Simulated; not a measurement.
`C[B]([GaH2])BF` + H₂S → `FBS` + `C[BH][GaH2]`  (cleavage of the B–B bond)

Program: an electronic-structure code. Geometries: PBE0-D4/def2-TZVP. ΔE: electronic, gas phase. CCSD(T)/CBS adds triple-zeta CCSD(T) − MP2 to the extrapolated MP2 energy (def2 sets, frozen cores). This one scheme is used for every species. DFT in def2-TZVPP. HSE06 is defined as in plane-wave codes. For Ga outer-core shells are correlated without core-valence functions, which leaves a few kJ/mol of doubt a bond. Scalar relativity is left out up to krypton. Each species was taken in one conformer, which may not be the lowest.

| level | ΔE (kJ/mol) | difference from CCSD(T)/CBS |
| --- | --- | --- |
| LDA (SPW92) | -90.6 | 1.8 |
| BLYP-D4 | -86.9 | 5.5 |
| r2SCAN-D4 | -93.8 | -1.4 |
| r2SCANh-D4 | -94.4 | -2.0 |
| r2SCAN0-D4 | -95.1 | -2.7 |
| CAM-B3LYP-D4 | -91.2 | 1.2 |
| ωB97M-V | -94.5 | -2.1 |
| PBE-QIDH | -96.1 | -3.7 |
| r2SCAN | -94.6 | -2.2 |
| r2SCANh | -95.2 | -2.8 |
| HSE06 | -91.9 | 0.5 |
| BHLYP | -95.0 | -2.6 |
| CAM-B3LYP | -93.3 | -0.9 |
| MP2/def2-SVP | -105.7 | -13.3 |
| HF/def2-TZVPP | -98.2 | -5.8 |
| CCSD(T)/def2-TZVPP | -92.6 | -0.2 |
| CCSD(T)/CBS | -92.4 | 0 |

Largest T1 diagnostic among the species: 0.014.

At CCSD(T), def2-SVP lies −7.6 kJ/mol from the extrapolated value and def2-TZVPP −0.2 kJ/mol. From BLYP to BHLYP (50 % exact exchange), in def2-TZVPP and without D4, ΔE moves by −4.9 kJ/mol.

CCSD(T)/CBS has its own doubt, a few kJ/mol and more with outer-core shells, so smaller differences from it don't rank the levels.

Wall-clock times of runs on species here (3 to 11 atoms): BLYP-D4/def2-TZVPP single point (4 runs), 0.2 to 2.5 s each; PBE0-D4/def2-TZVP vibrational analysis (4 runs), 2.9 s to 2.8 min each. They ran on 2 to 4 threads of AMD EPYC 7R13 or Arm Neoverse V2 (where recorded). Some hosts were shared, and the program was a development build.
